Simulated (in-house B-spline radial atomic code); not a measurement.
**Binding energies in Np LXXIII (Np72+)**

NIST's tabulated ground configuration is [Ar] 3d3; each binding energy is the energy of the ion with one electron taken from that subshell, relaxed, less that of the parent. All numbers are computed (Dirac-Hartree-Fock, average of configuration; Fermi nucleus of rms radius 5.74355 fm) with a radial B-spline atomic code at the basis-set limit, not measured. Energies include first-order Breit, QED and recoil terms.

```tsv
subshell	X-ray name	binding energy (eV)	-ε (eV)	relaxation (eV)
1s	K	124586	125398.2	46.6
2s	L1	28170.1	28290.8	12.6
2p1/2	L2	27388.5	27510.5	16.6
2p3/2	L3	23342.7	23414.2	12.5
3s	M1	10840.2	10868.7	1.8
3p1/2	M2	10514.7	10542.8	2.3
3p3/2	M3	9464.9	9481.1	1.6
3d	M4,5	8945.4	8955.2	2.2
```

Relaxation = -ε minus the binding energy without Breit, QED and recoil terms.

Problem. What does it cost to remove both a 2p1/2 and a 3p3/2 electron?

Solution. 37075 eV, which is 222 eV more than the two single binding energies together.

Problem. What does it cost to remove two 2p1/2 electrons?

Solution. 55321 eV, which is 544.3 eV more than the two single binding energies together.

Problem. What does it cost to remove both a 2p3/2 and a 2p1/2 electron?

Solution. 51180 eV, which is 448.6 eV more than the two single binding energies together.

Run times: 14 timed runs behind this took 0.31 to 0.57 s of wall time each (median 0.34 s), on one thread (processor not recorded).
